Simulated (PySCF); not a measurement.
# Relativistic effects on the NMR shieldings of `Brc1ncno1`, C₂HBrN₂O

Bonds (- single, = double, # triple, : aromatic): Br1-C2 1.840 Å, C2:N3 1.291 Å, N3:C4 1.366 Å, C4:N5 1.303 Å, N5:O6 1.373 Å, O6:C2 1.329 Å. C4 carries H7.

Level of theory for the GIAO shieldings: PBE0/pcJ-1 (dyall-v2z on Br), no solvent, Gaussian nuclear model, structure from PBE0-D3(BJ)/def2-SVP (PySCF integrals, density fitting).

Isotropic shieldings, Schrödinger Hamiltonian:
```tsv
atoms	σ (ppm)
Br1	2056
O6	-95.1
N3	-19.0
N5	-155.8
C2	7.6
C4	19.3
H7	22.99
```

(1) How do these values change with scalar relativity and with spin–orbit coupling?

(2) How much does spin–orbit coupling lower the total energy, and what happens to the HOMO–LUMO gap?

## Answers

(1) 
```
atoms  place against the nearest atom past Zn  scalar change  spin change  σ, full (ppm)
  Br1                                  itself            -21         +325           2361
   O6                            2 bonds away           -0.3         +3.9          -91.5
   N3                            2 bonds away           +0.4         +0.4          -18.1
   N5                            3 bonds away           -0.4         +2.5         -153.6
   C2                                  bonded           -1.2        +22.4           28.7
   C4                            3 bonds away            0.0         +0.6           19.8
   H7                            4 bonds away          -0.01        +0.03          23.01
```

Scalar change: spin-free X2C less non-relativistic. Spin change: spin–orbit X2C less spin-free X2C; at a heavy nucleus it also holds the spin-dependent field terms, which shield all compounds of the element alike (a few ppm at F already). Among H and C the largest spin change is at C2 (bonded): shielded by 22.4 ppm, so its chemical shift falls against a spin-free estimate.

(2) With screened-nuclear spin–orbit coupling the energy falls by 2.1 eV, nearly all of it in the cores of the heavy atoms; the gap goes from 7.22 to 7.20 eV.

Timing: 3 timed runs behind this (PBE0/pcJ-1 Br:dyall-v2z NMR shielding; inputs of 7 atoms) took 42 s to 1.7 min of wall time each, on one thread of AMD EPYC 7R13. The hosts were shared with other jobs, which can slow a run.
